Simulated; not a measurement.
# Ligand exchange: B(CH3)2(OH) + Cd(CH3)(SH) → B(CH3)2(SH) + Cd(CH3)(OH)

Species: B(CH3)2(OH), singlet; Cd(CH3)(SH), singlet; B(CH3)2(SH), singlet; Cd(CH3)(OH), singlet. The partners trade OH for SH: B–OH and Cd–SH bonds give way to B–SH and Cd–OH.

Shapes, held fixed at every level: PBE0-D4/def2-TZVP. Programs: an electronic-structure code. Electronic energies: no zero-point or thermal term.

Estimate ΔE of this reaction.

The highest level, CCSD(T)/def2-TZVPP, gives ΔE = +129.6 kJ/mol; the levels span +120.5 to +169.2. The column of differences is taken from that level and isn't an error. No measured value is set beside it here. For atoms past krypton def2 sets carry core potentials with scalar relativity. Outer-core shells of Cd are correlated, in sets that cover them unevenly.

```
              level                    kind  ΔE (kJ/mol)  less CCSD(T)/def2-TZVPP
        HF/def2-SVP            Hartree–Fock       +169.2                    +39.6
      HF/def2-TZVPP            Hartree–Fock       +157.1                    +27.5
  PBE-D4/def2-TZVPP                     GGA       +120.5                     -9.1
B3LYP-D4/def2-TZVPP           global hybrid       +129.8                     +0.2
BHLYP-D4/def2-TZVPP           global hybrid       +141.9                    +12.3
 wB97X-V/def2-TZVPP  range-separated hybrid       +130.3                     +0.7
    CCSD/def2-TZVPP   coupled cluster or CI       +133.8                     +4.2
 CCSD(T)/def2-TZVPP   coupled cluster or CI       +129.6                      0.0
```

Run times: 20 timed runs behind this (inputs of 7 to 11 atoms) took 1.2 s to 3.3 min of wall time each (median 4.9 s), on 2 to 4 threads of Arm Neoverse V2 (where recorded). For example: PBE-D4/def2-TZVPP single point (3 runs, 7 to 11 atoms), 1.2 to 3.5 s each on 2 to 4 threads; PBE0-D4/def2-TZVP vibrational analysis (2 runs, 11 atoms), 2.7 to 3.3 min each on 2 threads. Each time covers all that its run computed. Some hosts were shared, and the program was a development build.
